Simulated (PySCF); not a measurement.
PySCF 2.14 output of an unrestricted PBE calculation on a single atom or ion in cc-pVDZ-X2C (9s8p6d4f1g, 100 functions), with the spin-free X2C one-electron Hamiltonian (Gaussian nucleus):

```
SCF conv_tol = 1e-09
number electrons alpha = 51  beta = 43
    J. P. Perdew, K. Burke, and M. Ernzerhof.,  Phys. Rev. Lett. 77, 3865 (1996)
    J. P. Perdew, K. Burke, and M. Ernzerhof.,  Phys. Rev. Lett. 78, 1396 (1997)
    J. P. Perdew, K. Burke, and M. Ernzerhof.,  Phys. Rev. Lett. 77, 3865 (1996)
    J. P. Perdew, K. Burke, and M. Ernzerhof.,  Phys. Rev. Lett. 78, 1396 (1997)
cycle= 1 E= -31227.8082068049  delta_E= -0.0209  |g|= 0.0985  |ddm|= 0.404
cycle= 2 E= -31227.8074564489  delta_E= 0.00075  |g|= 0.11  |ddm|= 0.189
cycle= 3 E= -31227.8094210584  delta_E= -0.00196  |g|= 0.00864  |ddm|= 0.107
cycle= 4 E= -31227.8094354728  delta_E= -1.44e-05  |g|= 0.000156  |ddm|= 0.00893
cycle= 5 E= -31227.8094354808  delta_E= -7.96e-09  |g|= 3.35e-05  |ddm|= 0.000348
cycle= 6 E= -31227.809435481  delta_E= -2.44e-10  |g|= 4.19e-07  |ddm|= 3.8e-05
converged SCF energy = -31227.809435481  <S^2> = 20.001989  2S+1 = 9.0004421
```

The run itself started from symmetry-adapted Hartree-Fock orbitals and held the occupation by maximum overlap, on a logarithmic radial grid, so the iterations belong to that start.

Task: Which element, charge and spin multiplicity is this?

Result: Cm²⁺ (curium, charge +2), multiplicity 9; the state was [Rn] 5f7 7s1, high-spin 9S determinant (an excited configuration).

Spin-orbit coupling, which splits the p, d and f shells strongly at this Z, is absent.
